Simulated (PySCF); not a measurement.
PySCF input for Zn(Me) (CH3Zn), SMILES [CH3][Zn+], charge +1, PBE/def2-TZVPD. Geometry optimised at B3LYP-D3(BJ)/def2-TZVP. The spin state was assumed, not searched. The isomer is the one that the SMILES or the coordinates give; other isomers of the formula were not compared.

```python
import numpy as np
from pyscf import gto, scf, dft, lo
from pyscf.data import radii
from pyscf.prop.polarizability import rks as pol

mol = gto.M(
    atom='''
    Zn   -0.00000000    0.00000000   -0.48409751
    C     0.00000000    0.00000000    1.52827866
    H    -0.91428841    0.52786466    1.78441776
    H     0.91428840    0.52786465    1.78441776
    H     0.00000000   -1.05572932    1.78441775
    ''',
    basis='def2-TZVPD',
    charge=1,
    spin=0,
    symmetry=True,
    max_memory=1600,
    verbose=4,
)
mf = dft.RKS(mol, xc='pbe').density_fit(auxbasis='def2-universal-jkfit')
mf.grids.level = 3
mf.conv_tol = 1e-10
mf.max_cycle = 100
mf.kernel()
mf.analyze()

dm = mf.make_rdm1()
dma, dmb = (dm[0], dm[1]) if dm.ndim == 3 else (dm / 2, dm / 2)
S, Zs, sl = mol.intor('int1e_ovlp'), mol.atom_charges(), mol.aoslice_by_atom()[:, 2:]
def atom_sum(d, blocks=sl):
    return np.array([d[p0:p1].sum() for p0, p1 in blocks])
pop = {'Mulliken': (atom_sum(np.diag(dma @ S)), atom_sum(np.diag(dmb @ S)))}
for name, c in (('lowdin', lo.orth_ao(mol, 'lowdin', pre_orth_ao=None)), ('meta_lowdin', lo.orth_ao(mol, 'meta_lowdin'))):
    c = S @ c
    pop[name] = (atom_sum(np.diag(c.T @ dma @ c)), atom_sum(np.diag(c.T @ dmb @ c)))
orbo = mf.mo_coeff[:, mf.mo_occ > 0]
c = S @ lo.vec_lowdin(lo.iao.iao(mol, orbo), S)
ref = lo.iao.reference_mol(mol).aoslice_by_atom()[:, 2:]
pop['IAO'] = (atom_sum(np.diag(c.T @ dma @ c), ref), atom_sum(np.diag(c.T @ dmb @ c), ref))
for name, (a, b) in pop.items():
    print(name, 'charges', (Zs - a - b).round(4), 'spin', (a - b).round(4))
PS, RS = (dma + dmb) @ S, (dma - dmb) @ S
mayer = np.array([[(PS[a:b, c:d] * PS[c:d, a:b].T + RS[a:b, c:d] * RS[c:d, a:b].T).sum() for c, d in sl] for a, b in sl])
c = S @ lo.orth_ao(mol, 'lowdin', pre_orth_ao=None)
wa, wb = c.T @ dma @ c, c.T @ dmb @ c
wiberg = np.array([[2 * (wa[a:b, e:f]**2 + wb[a:b, e:f]**2).sum() for e, f in sl] for a, b in sl])
for i in range(mol.natm):
    for j in range(i):
        if max(mayer[i, j], wiberg[i, j]) > 0.1:
            print(f'bond order {mol.atom_symbol(j)}{j + 1}-{mol.atom_symbol(i)}{i + 1}: Mayer {mayer[i, j]:.3f}, Wiberg (Lowdin) {wiberg[i, j]:.3f}')
# multipoles about the centre of nuclear charge
Zn = np.array([gto.charge(mol.atom_pure_symbol(i)) for i in range(mol.natm)])
O = Zn @ mol.atom_coords() / Zn.sum()
R = mol.atom_coords() - O
with mol.with_common_orig(O):
    r, rr = mol.intor('int1e_r'), mol.intor('int1e_rr').reshape(3, 3, mol.nao, mol.nao)
dip = (Zs @ R - np.einsum('xij,ij->x', r, dma + dmb)) * 2.541746473
q2 = np.einsum('a,ax,ay->xy', Zs, R, R) - np.einsum('xyij,ij->xy', rr, dma + dmb)
quad = (1.5 * q2 - 0.5 * np.trace(q2) * np.eye(3)) * 1.3450342
print('dipole / D', dip.round(4), 'traceless quadrupole (Buckingham) / D A', quad.round(4))
# charges fitted to the electrostatic potential on shells of 1.4 to 2.0 van der Waals radii
rv = radii.VDW[Zn]
leb = dft.LebedevGrid.MakeAngularGrid(50)[:, :3]
pts = np.vstack([p for s in (1.4, 1.6, 1.8, 2.0) for i in range(mol.natm) for p in [mol.atom_coord(i) + s * rv[i] * leb]
                 for p in [p[(np.linalg.norm(p[:, None] - mol.atom_coords(), axis=2) >= s * rv - 1e-6).all(1)]]])
A = 1 / np.linalg.norm(pts[:, None] - mol.atom_coords(), axis=2)
V = A @ Zs - np.hstack([np.einsum('gij,ij->g', mol.intor('int1e_grids', grids=p), dma + dmb) for p in np.array_split(pts, 40)])
n = mol.natm
esp = np.linalg.solve(np.block([[A.T @ A, np.ones((n, 1))], [np.ones((1, n)), np.zeros((1, 1))]]), np.r_[A.T @ V, mol.charge])[:n]
print('ESP charges', esp.round(4))
p = pol.Polarizability(mf)
p.max_cycle_cphf = 60
try:
    alpha = p.polarizability()
except RuntimeError as err:
    print('polarisability failed:', err)
```

It prints:

```
PySCF version 2.14.0

[INPUT] verbose = 4
[INPUT] num. atoms = 5
[INPUT] num. electrons = 38
[INPUT] charge = 1
[INPUT] spin (= nelec alpha-beta = 2S) = 0
[INPUT] symmetry True subgroup None
[INPUT] Mole.unit = angstrom
[INPUT] Symbol           X                Y                Z      unit          X                Y                Z       unit  Magmom
[INPUT]  1 Zn     0.000000000000   0.000000000000  -0.484097510000 AA    0.000000000000   0.000000000000  -0.914811711484 Bohr   0.0
[INPUT]  2 C      0.000000000000   0.000000000000   1.528278660000 AA    0.000000000000   0.000000000000   2.888028109417 Bohr   0.0
[INPUT]  3 H     -0.914288410000   0.527864660000   1.784417760000 AA   -1.727754693764   0.997519638237   3.372060858210 Bohr   0.0
[INPUT]  4 H      0.914288400000   0.527864650000   1.784417760000 AA    1.727754674867   0.997519619339   3.372060858210 Bohr   0.0
[INPUT]  5 H      0.000000000000  -1.055729320000   1.784417750000 AA    0.000000000000  -1.995039276473   3.372060839313 Bohr   0.0

nuclear repulsion = 76.0032912209507
point group symmetry = C3v, use subgroup Cs
symmetry origin: [-4.84545162e-10 -4.84545156e-10 -3.39181618e-09]
symmetry axis x: [1.52503567e-09 1.00000000e+00 2.51923867e-10]
symmetry axis y: [-6.16913651e-10 -2.51923866e-10  1.00000000e+00]
symmetry axis z: [ 1.00000000e+00 -1.52503567e-09  6.16913651e-10]
num. orbitals of irrep A' = 75
num. orbitals of irrep A" = 40
number of shells = 45
number of NR pGTOs = 183
number of NR cGTOs = 115
basis = def2-TZVPD
ecp = {}


******** <class 'pyscf.df.df_jk.DFSymAdaptedRKS'> ********
method = DFSymAdaptedRKS
initial guess = minao
damping factor = 0
level_shift factor = 0
DIIS = <class 'pyscf.scf.diis.CDIIS'>
diis_start_cycle = 1
diis_space = 8
diis_damp = 0
SCF conv_tol = 1e-10
SCF conv_tol_grad = None
SCF max_cycles = 100
direct_scf = False
XC library pyscf.dft.libxc version 7.1.2
    S. Lehtola, C. Steigemann, M. J. T. Oliveira, and M. A. L. Marques,  SoftwareX 7, 1–5 (2018)
[...]
MO #7 (A' #6), energy= -4.89773378895577 occ= 2
MO #8 (A" #2), energy= -3.33023139254282 occ= 2
MO #9 (A' #7), energy= -3.33023138951554 occ= 2
MO #10 (A' #8), energy= -3.33013739183896 occ= 2
MO #11 (A' #9), energy= -0.850985564038535 occ= 2
MO #12 (A' #10), energy= -0.6916541550081 occ= 2
MO #13 (A" #3), energy= -0.691531774355502 occ= 2
MO #14 (A' #11), energy= -0.691531765980554 occ= 2
MO #15 (A" #4), energy= -0.687816458013419 occ= 2
MO #16 (A' #12), energy= -0.687816207289751 occ= 2
MO #17 (A" #5), energy= -0.586866768122793 occ= 2
MO #18 (A' #13), energy= -0.586866732875539 occ= 2
MO #19 (A' #14), energy= -0.511236656318228 occ= 2
MO #20 (A' #15), energy= -0.37727855723795 occ= 0
MO #21 (A" #6), energy= -0.248781155077638 occ= 0
MO #22 (A' #16), energy= -0.24878097795488 occ= 0
MO #23 (A' #17), energy= -0.165678290273359 occ= 0
MO #24 (A' #18), energy= -0.112480291361716 occ= 0
MO #25 (A" #7), energy= -0.102221756884195 occ= 0
MO #26 (A' #19), energy= -0.102220431166997 occ= 0
MO #27 (A" #8), energy= -0.0777296765702129 occ= 0
MO #28 (A' #20), energy= -0.0777267616962388 occ= 0
MO #29 (A' #21), energy= -0.0766341752448375 occ= 0
MO #30 (A' #22), energy= -0.0417614631127593 occ= 0
MO #31 (A" #9), energy= -0.0346706082933954 occ= 0
MO #32 (A' #23), energy= -0.0346689765381372 occ= 0
MO #33 (A' #24), energy= 0.00137358836524976 occ= 0
MO #34 (A" #10), energy= 0.00619156360222739 occ= 0
MO #35 (A' #25), energy= 0.00619207961743075 occ= 0
MO #36 (A' #26), energy= 0.0534940122341135 occ= 0
MO #37 (A" #11), energy= 0.05349421404453 occ= 0
MO #38 (A" #12), energy= 0.057706833951237 occ= 0
MO #39 (A' #27), energy= 0.0577072373519193 occ= 0
MO #40 (A' #28), energy= 0.0907736961596627 occ= 0
MO #41 (A' #29), energy= 0.104630441125626 occ= 0
MO #42 (A" #13), energy= 0.111187496367977 occ= 0
MO #43 (A' #30), energy= 0.111188553617919 occ= 0
MO #44 (A" #14), energy= 0.120937576458594 occ= 0
MO #45 (A' #31), energy= 0.129072831590083 occ= 0
MO #46 (A' #32), energy= 0.169655905586783 occ= 0
MO #47 (A" #15), energy= 0.192581016654981 occ= 0
MO #48 (A' #33), energy= 0.192582063043606 occ= 0
MO #49 (A' #34), energy= 0.215218547034688 occ= 0
MO #50 (A" #16), energy= 0.220286685813602 occ= 0
MO #51 (A' #35), energy= 0.220293036224691 occ= 0
MO #52 (A" #17), energy= 0.263318370611999 occ= 0
MO #53 (A' #36), energy= 0.263318808087199 occ= 0
MO #54 (A' #37), energy= 0.355340329436372 occ= 0
MO #55 (A" #18), energy= 0.355341270095532 occ= 0
MO #56 (A' #38), energy= 0.367221443061564 occ= 0
MO #57 (A' #39), energy= 0.400481227383917 occ= 0
MO #58 (A' #40), energy= 0.48951930988203 occ= 0
MO #59 (A" #19), energy= 0.490741218209126 occ= 0
MO #60 (A' #41), energy= 0.49074263320987 occ= 0
MO #61 (A" #20), energy= 0.584618466024971 occ= 0
MO #62 (A' #42), energy= 0.584619730107129 occ= 0
MO #63 (A" #21), energy= 0.772389640476939 occ= 0
MO #64 (A' #43), energy= 0.772393333372552 occ= 0
MO #65 (A' #44), energy= 0.8069179298077 occ= 0
MO #66 (A" #22), energy= 0.928584013622222 occ= 0
MO #67 (A' #45), energy= 0.928584230683132 occ= 0
MO #68 (A" #23), energy= 0.992003925936646 occ= 0
MO #69 (A' #46), energy= 0.992004773963011 occ= 0
MO #70 (A' #47), energy= 1.07262434990179 occ= 0
MO #71 (A" #24), energy= 1.30896016671148 occ= 0
MO #72 (A' #48), energy= 1.42128500251607 occ= 0
MO #73 (A" #25), energy= 1.47497155359231 occ= 0
MO #74 (A' #49), energy= 1.47497324228304 occ= 0
MO #75 (A' #50), energy= 1.47518999869238 occ= 0
MO #76 (A" #26), energy= 1.61855849905772 occ= 0
MO #77 (A' #51), energy= 1.6185589248509 occ= 0
MO #78 (A' #52), energy= 1.82777105357697 occ= 0
MO #79 (A' #53), energy= 1.89560008566662 occ= 0
MO #80 (A" #27), energy= 2.06636602644777 occ= 0
MO #81 (A' #54), energy= 2.06636937471514 occ= 0
MO #82 (A" #28), energy= 2.0768085730571 occ= 0
MO #83 (A' #55), energy= 2.07681110289755 occ= 0
MO #84 (A" #29), energy= 2.13380673544245 occ= 0
MO #85 (A' #56), energy= 2.13380691734878 occ= 0
MO #86 (A' #57), energy= 2.1692976538961 occ= 0
MO #87 (A' #58), energy= 2.37291617026958 occ= 0
MO #88 (A" #30), energy= 2.37291664025066 occ= 0
MO #89 (A' #59), energy= 2.52127151112969 occ= 0
MO #90 (A" #31), energy= 2.82414546980057 occ= 0
MO #91 (A' #60), energy= 2.82414640199349 occ= 0
MO #92 (A" #32), energy= 2.90410751378318 occ= 0
MO #93 (A' #61), energy= 2.90410871646741 occ= 0
MO #94 (A' #62), energy= 2.92673304347425 occ= 0
MO #95 (A" #33), energy= 3.16222612406178 occ= 0
MO #96 (A' #63), energy= 3.16223139687146 occ= 0
MO #97 (A" #34), energy= 3.18162664171071 occ= 0
MO #98 (A' #64), energy= 3.32299054480514 occ= 0
MO #99 (A' #65), energy= 3.61748769658518 occ= 0
MO #100 (A' #66), energy= 3.93918298840097 occ= 0
MO #101 (A" #35), energy= 3.93918558555748 occ= 0
MO #102 (A' #67), energy= 4.32100079039899 occ= 0
MO #103 (A" #36), energy= 4.40738542843477 occ= 0
MO #104 (A' #68), energy= 4.40739175967809 occ= 0
MO #105 (A' #69), energy= 4.49473974205324 occ= 0
MO #106 (A" #37), energy= 4.49473979745252 occ= 0
MO #107 (A' #70), energy= 4.62422067519936 occ= 0
MO #108 (A" #38), energy= 6.09632987029524 occ= 0
MO #109 (A' #71), energy= 6.0965386569147 occ= 0
MO #110 (A' #72), energy= 6.0995642980258 occ= 0
MO #111 (A" #39), energy= 6.09957405462628 occ= 0
MO #112 (A' #73), energy= 6.11300262599199 occ= 0
MO #113 (A" #40), energy= 6.11300286096627 occ= 0
MO #114 (A' #74), energy= 6.18853597718967 occ= 0
MO #115 (A' #75), energy= 21.686571677775 occ= 0
 ** Mulliken pop on meta-lowdin orthogonal AOs  **
 ** Mulliken pop  **
pop of  0 Zn 1s           1.99998
pop of  0 Zn 2s           1.99971
pop of  0 Zn 3s           1.99925
pop of  0 Zn 4s           1.03057
pop of  0 Zn 5s           0.01921
pop of  0 Zn 6s           0.00115
pop of  0 Zn 2px          1.99996
pop of  0 Zn 2py          1.99996
pop of  0 Zn 2pz          1.99996
pop of  0 Zn 3px          1.99995
pop of  0 Zn 3py          1.99995
pop of  0 Zn 3pz          1.99992
pop of  0 Zn 4px          0.00124
pop of  0 Zn 4py          0.00124
pop of  0 Zn 4pz          0.00559
pop of  0 Zn 5px          0.00140
pop of  0 Zn 5py          0.00140
pop of  0 Zn 5pz          0.00146
pop of  0 Zn 6px          0.00017
pop of  0 Zn 6py          0.00017
pop of  0 Zn 6pz          0.00015
pop of  0 Zn 7px          0.00001
pop of  0 Zn 7py          0.00001
pop of  0 Zn 7pz          0.00012
pop of  0 Zn 3dxy         1.99833
pop of  0 Zn 3dyz         1.99702
pop of  0 Zn 3dz^2        1.97021
pop of  0 Zn 3dxz         1.99702
pop of  0 Zn 3dx2-y2      1.99833
pop of  0 Zn 4dxy         0.00030
pop of  0 Zn 4dyz         0.00040
pop of  0 Zn 4dz^2        0.00039
pop of  0 Zn 4dxz         0.00040
pop of  0 Zn 4dx2-y2      0.00030
pop of  0 Zn 5dxy         0.00119
pop of  0 Zn 5dyz         0.00124
pop of  0 Zn 5dz^2        0.00106
pop of  0 Zn 5dxz         0.00124
pop of  0 Zn 5dx2-y2      0.00119
pop of  0 Zn 6dxy         0.00002
pop of  0 Zn 6dyz         0.00032
pop of  0 Zn 6dz^2        0.00015
pop of  0 Zn 6dxz         0.00032
pop of  0 Zn 6dx2-y2      0.00002
pop of  0 Zn 4f-3         0.00000
pop of  0 Zn 4f-2         0.00001
pop of  0 Zn 4f-1         0.00001
pop of  0 Zn 4f+0         0.00001
pop of  0 Zn 4f+1         0.00001
pop of  0 Zn 4f+2         0.00001
pop of  0 Zn 4f+3         0.00000
pop of  1 C 1s            1.99985
pop of  1 C 2s            1.15052
pop of  1 C 3s            0.00173
pop of  1 C 4s            0.00158
pop of  1 C 5s            0.00082
pop of  1 C 6s            0.00061
pop of  1 C 2px           1.19681
pop of  1 C 2py           1.19681
pop of  1 C 2pz           0.94618
pop of  1 C 3px           0.00140
pop of  1 C 3py           0.00140
pop of  1 C 3pz           0.00183
pop of  1 C 4px           0.00004
pop of  1 C 4py           0.00004
pop of  1 C 4pz           0.00033
pop of  1 C 3dxy          0.00158
pop of  1 C 3dyz          0.00028
pop of  1 C 3dz^2         0.00290
pop of  1 C 3dxz          0.00028
pop of  1 C 3dx2-y2       0.00158
pop of  1 C 4dxy          0.00020
pop of  1 C 4dyz          0.00086
pop of  1 C 4dz^2         0.00069
pop of  1 C 4dxz          0.00086
pop of  1 C 4dx2-y2       0.00020
pop of  1 C 5dxy          0.00022
pop of  1 C 5dyz          0.00040
pop of  1 C 5dz^2         0.00017
pop of  1 C 5dxz          0.00040
pop of  1 C 5dx2-y2       0.00022
pop of  1 C 4f-3          0.00127
pop of  1 C 4f-2          0.00003
pop of  1 C 4f-1          0.00006
pop of  1 C 4f+0          0.00060
pop of  1 C 4f+1          0.00006
pop of  1 C 4f+2          0.00003
pop of  1 C 4f+3          0.00000
pop of  2 H 1s            0.80839
pop of  2 H 2s            0.00370
pop of  2 H 3s            0.00346
pop of  2 H 2px           0.00074
pop of  2 H 2py           0.00036
pop of  2 H 2pz           0.00052
pop of  2 H 3px           0.00041
pop of  2 H 3py           0.00051
pop of  2 H 3pz           0.00028
pop of  3 H 1s            0.80839
pop of  3 H 2s            0.00370
pop of  3 H 3s            0.00346
pop of  3 H 2px           0.00074
pop of  3 H 2py           0.00036
pop of  3 H 2pz           0.00052
pop of  3 H 3px           0.00041
pop of  3 H 3py           0.00051
pop of  3 H 3pz           0.00028
pop of  4 H 1s            0.80839
pop of  4 H 2s            0.00370
pop of  4 H 3s            0.00346
pop of  4 H 2px           0.00017
pop of  4 H 2py           0.00093
pop of  4 H 2pz           0.00052
pop of  4 H 3px           0.00057
pop of  4 H 3py           0.00036
pop of  4 H 3pz           0.00028
 [note: PySCF takes these on meta-Lowdin orbitals]
 ** Mulliken atomic charges  **
charge of    0Zn =      0.96795
charge of    1C =     -0.51283
charge of    2H =      0.18163
charge of    3H =      0.18163
charge of    4H =      0.18163

WARN: System has nonzero charge 1; the dipole moment is origin-dependent.
Location of origin: [0. 0. 0.]

Dipole moment(X, Y, Z, Debye): -0.00000,  0.00001, -0.62775
Mulliken charges [ 0.6318 -0.0903  0.1528  0.1528  0.1529] spin [0. 0. 0. 0. 0.]
lowdin charges [ 1.1275 -0.1486  0.007   0.007   0.007 ] spin [0. 0. 0. 0. 0.]
meta_lowdin charges [ 0.968  -0.5128  0.1816  0.1816  0.1816] spin [0. 0. 0. 0. 0.]
IAO charges [ 1.0354 -0.6692  0.2112  0.2112  0.2112] spin [0. 0. 0. 0. 0.]
bond order Zn1-C2: Mayer 0.613, Wiberg (Lowdin) 1.060
bond order Zn1-H3: Mayer 0.162, Wiberg (Lowdin) 0.157
bond order C2-H3: Mayer 0.961, Wiberg (Lowdin) 1.010
bond order Zn1-H4: Mayer 0.162, Wiberg (Lowdin) 0.157
bond order C2-H4: Mayer 0.961, Wiberg (Lowdin) 1.010
bond order H3-H4: Mayer 0.052, Wiberg (Lowdin) 0.132
bond order Zn1-H5: Mayer 0.162, Wiberg (Lowdin) 0.157
bond order C2-H5: Mayer 0.961, Wiberg (Lowdin) 1.010
bond order H3-H5: Mayer 0.052, Wiberg (Lowdin) 0.132
bond order H4-H5: Mayer 0.052, Wiberg (Lowdin) 0.132
dipole / D [-0.      0.     -0.6278] traceless quadrupole (Buckingham) / D A [[-3.2042 -0.     -0.    ]
 [-0.     -3.2042  0.    ]
 [-0.      0.      6.4083]]
ESP charges [ 1.0142 -1.3246  0.4365  0.4365  0.4373]
Isotropic polarizability 34.7141592473
Polarizability anisotropy 25.3269392878
```

The run converged.

Cost: roughly 16 core-seconds.
